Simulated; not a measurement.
Problem. Charge is removed step by step from the 7p down level of Lv, starting from [Rn] 5f14 6d10 7s2 7p(up 3, down 1). Level of theory: scalar-relativistic Kohn-Sham, PBE, spin-polarised, spherical densities, point nucleus (a radial shooting solver on a logarithmic mesh with Libxc functionals). At the starting occupation the eigenvalue is -4.534 eV. Estimate the energy to remove one whole electron from this level, the eigenvalue at the end, and how far E(n) bends from a straight line.

Solution. Delta-SCF 7.613 eV; final eigenvalue -10.789 eV; the deviation from the straight line is -0.788 eV at 0.5 electron removed, the largest on the grid computed. Slater's transition state (half an electron removed) gives 7.588 eV. Integrating minus the eigenvalue over the occupation (Janak's theorem) gives 7.618 eV. In this scalar-relativistic scheme the density is built from large components alone, so the theorem holds only approximately. The mean slope of the eigenvalue, de/dn, is 6.25 eV per electron.

Run times: 5 timed runs behind this needed 0.37 to 0.4 s of wall time each (median 0.39 s), on one thread (processor not recorded).
